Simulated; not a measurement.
Reactions of C4H12GeO3 (`CC[O][GeH]([O]C)[O]C`).

Isolated molecules relaxed with PBE0-D4/def2-TZVP; ΔE leaves out vibrations. CCSD(T)/CBS is the MP2 limit (def2-TZVPP, def2-QZVPP) plus CCSD(T) − MP2 in def2-TZVPP, frozen cores. This one scheme is used for every species. DFT in def2-TZVPP. def2 core potentials past Kr. For Ge, Hf, Te outer-core shells are correlated without core-valence functions, which leaves a few kJ/mol of doubt a bond. Scalar relativity is left out up to krypton. Each species was taken in one conformer, which may not be the lowest.

```json
{"reaction": "`CC[O][GeH]([O]C)[O]C` + `[F][Al]([Cl])[Cl]` → `C[O][GeH]([F])[O]C` + `CC[O][Al]([Cl])[Cl]`", "ωB97X-V (kJ/mol)": "6"}
{"reaction": "`CC[O][GeH]([O]C)[O]C` + `CBS` → `C[O][GeH]([SH])[O]C` + `CBOCC`", "ωB97X-V (kJ/mol)": "-64"}
{"reaction": "`CC[O][GeH]([O]C)[O]C` + H₂Te → `CC[TeH]` + `C[O][GeH]([OH])[O]C`", "ωB97X-V (kJ/mol)": "-39"}
{"reaction": "`CC[O][GeH]([O]C)[O]C` + `C[N](C)[Hf]([OH])([Cl])[N](C)C` → `CC[O][Hf]([Cl])([N](C)C)[N](C)C` + `C[O][GeH]([OH])[O]C`", "ωB97X-V (kJ/mol)": "-13"}
```

Q: Give the CCSD(T)/CBS values in the same order. (An estimate is asked.)

A: the program gave: 13, -64, -53, -14 kJ/mol.

Largest T1 diagnostic: 0.014, for `C[N](C)[Hf]([OH])([Cl])[N](C)C`.

Wall times of runs on species here (3 to 28 atoms): PBE0-D4/def2-TZVPP single point (12 runs), 0.25 to 6 s each on 2 to 11 threads, plus one NVIDIA H100 GPU for 6 of the runs; PBE0-D4/def2-TZVP vibrational analysis (6 runs), 1.5 s to 5 min each on 2 to 4 threads. They ran on various AMD EPYC and Intel Xeon processors (where recorded). Some hosts and some GPUs were shared, and the program was a development build.
